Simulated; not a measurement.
Program: an electronic-structure code.

Input:

```yaml
crystal:
  periodic: [false, false, false]
  atoms:
    - { symbol: Si, position_ang: [-0.188688, -0.132998, 0.110678] }
    - { symbol: "N", position_ang: [0.164996, -0.155672, 1.800325] }
    - { symbol: H, position_ang: [-0.452087, -0.692733, 2.414158] }
    - { symbol: H, position_ang: [0.495773, 0.692266, 2.268383] }
    - { symbol: O, position_ang: [1.201228, -0.033098, -0.829383] }
    - { symbol: H, position_ang: [1.882175, -0.688232, -0.597653] }
    - { symbol: O, position_ang: [-1.055121, 1.228469, -0.337865] }
    - { symbol: H, position_ang: [-0.837035, 1.551022, -1.230563] }
    - { symbol: H, position_ang: [-0.954542, -1.401523, -0.14098] }
basis:
  gaussian: { orbitals: def2-SVP }
hamiltonian:
  xc: pbe
  dispersion: d4
md:
  timestep: 0.5
  n_steps: 25
  ensemble: npt_langevin
  temperature: 500.0
  initial_velocities: maxwell_boltzmann
  seed: 55150
  friction: 0.02
  pressure: 1.0
```

Run as:

```bash
$ dft run input.yaml --threads 1 --pin off --max-ram 2048MiB --backend cpu --events-out ev --progress --plain --runs-dir out
```

**Question.** What does the program answer?

**Answer.** The program refused the input.

```
Error: invalid value for `basis.gaussian`: such a run doesn't read md.pressure; remove what it names
```

Timing: the PBE-D4/def2-SVP dynamics run behind this (9 atoms in its input) lasted 0.03 s of wall time on one thread of Intel Xeon Platinum 8488C (Sapphire Rapids). The host was shared, so the time is rough. The program was a development build.
